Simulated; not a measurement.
Fractional charge and spin in the 6p shell of fermium: the spin-up occupation runs from 2 to 3 and the spin-down occupation from 2 to 3; the fullest corner is Fm, [Hg] 5f(up 6, down 6) 7s2 6p(up 3, down 3). Method: scalar-relativistic Kohn-Sham, PBE, spin-polarised, spherical densities, finite nucleus; Fermi nuclear charge, rms radius of each element as measured or else 0.836 A^(1/3) + 0.57 fm; computed with a radial shooting solver on a logarithmic mesh with Libxc functionals. Energy (eV) minus the two flat planes that join the four corners (they meet along the diagonal where the two added fractions sum to one electron); zero is where a piecewise linear energy would lie.

| down \ up | 2 | 2.5 | 3 |
|---|---|---|---|
| 2 | 0.000 | -1.426 | 0.000 |
| 2.5 | -1.426 | 0.181 | -1.277 |
| 3 | 0.000 | -1.277 | 0.000 |

Corners above the fullest one (they belong to Fm+ and the next ion): (up 3, down 2) 29.849 eV, (up 2, down 3) 29.849 eV, (up 2, down 2) 71.270 eV. With half an added electron in each spin the energy lies 0.181 eV from the planes, and with half an added electron in spin up alone -1.426 eV. The planes are only a guide here: the flat-plane condition holds for ground states with one frontier orbital, while this shell lies below other occupied shells, so the corners above the fullest one are inner-hole states and not the ground states of those ions.

Cost: 6 timed runs behind this took 0.47 to 0.5 s of wall time each (median 0.48 s), on one thread (processor not recorded).
